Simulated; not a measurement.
The numbers below are computed, except where a source is named.
All-electron atom: No51+ in [Kr] 4d10 4f5.

Code: a radial shooting solver on a logarithmic mesh with Libxc functionals. Model: non-relativistic Kohn-Sham, PBE, spin-polarised, spherical densities, point nucleus; open shells are filled with parallel spins first (spin-orbit coupling, left out, can overturn this in heavy ions); relativity is left out, which matters for an element this heavy.

Energy parts (hartree):
part                       energy
total                 -31066.5696
kinetic                31063.3941
electron-nucleus      -68908.1468
Hartree                 7194.4496
exchange-correlation    -416.2665

Orbitals (lengths in bohr, moments of r in powers of bohr; <r^-3> diverges for s and p1/2):
orbital,occ.,eigenvalue (hartree),<r^2>,<r^-3>
1s down,1,-4661.387,0.0002931,-
1s up,1,-4661.386,0.0002931,-
2s up,1,-897.1200,0.004464,-
2s down,1,-897.0859,0.004463,-
2p up,3,-873.6025,0.003268,38850
2p down,3,-873.5828,0.003268,38850
3s up,1,-296.1633,0.02606,-
3s down,1,-295.6674,0.02603,-
3p up,3,-284.6361,0.02363,9141
3p down,3,-284.1899,0.02359,9163
3d up,5,-263.2160,0.01768,1677
3d down,5,-262.9025,0.01764,1682
4s up,1,-132.5511,0.1024,-
4s down,1,-132.1667,0.1027,-
4p up,3,-127.0751,0.1002,2856
4p down,3,-126.6807,0.1005,2839
4d up,5,-117.0573,0.09354,503.0
4d down,5,-116.6251,0.09390,499.5
4f up,5,-103.9138,0.07624,143.7
4f down,0,-103.3628,0.07665,143.2

The highest occupied level is 4f up at -2827.6 eV. The density falls to 0.001 e/bohr^3 at r = 0.85 bohr.

Cost: the calculation behind this took 0.14 s of wall time on one thread (processor not recorded).
